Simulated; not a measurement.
Values are calculated unless marked as measured or tabulated.
Rg, 111 electrons, occupied as [Rn] 5f14 6d10 7s1 (a chosen configuration; the ground configuration is not known). Code: a radial shooting solver on a logarithmic mesh with Libxc functionals. Model: scalar-relativistic Kohn-Sham, PBE, spin-polarised, spherical densities, finite nucleus; open shells are filled with parallel spins first (spin-orbit coupling, left out, can overturn this in heavy ions); Fermi nuclear charge, rms radius 6.05 fm (estimated from 0.836 A^(1/3) + 0.57 fm).

Unscreened Slater integrals over Kohn-Sham orbitals (eV). They are taken over the spin-up orbitals.

\begin{tabular}{lr}
integral & value \\ \hline
F0(6d,6d) & 13.266 \\
F2(6d,6d) & 6.8652 \\
F4(6d,6d) & 4.5317 \\
F0(6d,7s) & 10.803 \\
G2(6d,7s) & 3.9138 \\
F0(6d,6p) & 15.683 \\
F2(6d,6p) & 7.3960 \\
G1(6d,6p) & 8.1245 \\
G3(6d,6p) & 5.0917 \\
F0(6d,5f) & 16.980 \\
F2(6d,5f) & 4.7615 \\
F4(6d,5f) & 2.3171 \\
G1(6d,5f) & 1.5711 \\
G3(6d,5f) & 1.4079 \\
G5(6d,5f) & 1.1349 \\
F0(7s,7s) & 9.5713 \\
F0(7s,6p) & 11.799 \\
G1(7s,6p) & 1.2571 \\
F0(7s,5f) & 12.330 \\
G3(7s,5f) & 0.46538 \\
F0(6p,6p) & 20.405 \\
F2(6p,6p) & 11.166 \\
F0(6p,5f) & 23.966 \\
F2(6p,5f) & 9.6731 \\
G2(6p,5f) & 4.6602 \\
G4(6p,5f) & 3.7147 \\
F0(5f,5f) & 33.638 \\
F2(5f,5f) & 17.150 \\
F4(5f,5f) & 11.440 \\
F6(5f,5f) & 8.5044 \\
\end{tabular}

The run behind this needed 0.38 s on one thread (processor not recorded).
